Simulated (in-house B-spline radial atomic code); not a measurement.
## Mc: [Rn] 5f14 6d10 7s2 7p3

Method: Dirac-Kohn-Sham B97-1, spherical fractional occupations, exact exchange averaged over the configuration, Fermi nucleus of rms radius 6.10357 fm. Calculated with an all-electron radial atomic-structure program (B-spline basis).

Z_r = [3n² - l(l+1)]/(2<r>); Z_e = n√(-2ε); the last column is Slater's effective charge. Values are occupation-weighted means over j. An effective charge above Z reflects the relativistic contraction of the inner shells.

```tsv
shell	electrons	ε (eV)	<r> (bohr)	Z_r	Z_e	Slater
1s	2	-206110	0.00932	160.95	123.08	114.70
2s	2	-42498	0.03817	157.19	111.78	110.85
2p	6	-33099	0.0386	129.54	98.64	110.85
3s	2	-11487	0.1017	132.76	87.17	103.75
3p	6	-8937.3	0.1102	113.45	76.89	103.75
3d	10	-6804.6	0.1048	100.19	67.09	93.85
4s	2	-3340.8	0.2183	109.92	62.68	87.25
4p	6	-2499.8	0.2433	94.54	54.22	87.25
4d	10	-1727.2	0.2563	81.92	45.07	75.85
4f	14	-1132.2	0.2431	74.05	36.49	64.45
5s	2	-898.46	0.4304	87.13	40.63	57.35
5p	6	-611.09	0.4935	73.96	33.51	57.35
5d	10	-334.39	0.5641	61.16	24.79	43.85
6s	2	-179.5	0.8665	62.32	21.79	25.35
5f	14	-113.65	0.6591	47.79	14.45	32.45
6p	6	-97.081	1.064	49.80	16.03	25.35
6d	10	-22.936	1.477	34.53	7.79	11.85
7s	2	-19.361	2.068	35.54	8.35	6.30
7p	3	-5.7431	3.244	22.35	4.55	6.30
```

The least bound orbital is 7p3/2 at -3.913 eV, and it is also the most diffuse (<r> = 3.618 bohr).

Spin-orbit splittings of the orbital energies (j = l + 1/2 above j = l - 1/2 when positive): 2p 12650 eV, 3p 3076 eV, 3d 506 eV, 4p 885.9 eV, 4d 138.7 eV, 4f 41.09 eV, 5p 258.8 eV, 5d 36.05 eV, 5f 8.004 eV, 6p 58.23 eV, 6d 5.001 eV, 7p 5.492 eV.

For the 1s electron the small component carries 22 % of the norm, the zero-frequency Breit interaction raises the level by 1169 eV, self-energy by 955.1 eV, and vacuum polarisation lowers it by 355.2 eV.

Timing: the run behind this took 5.4 s (wall time) on one thread (processor not recorded).
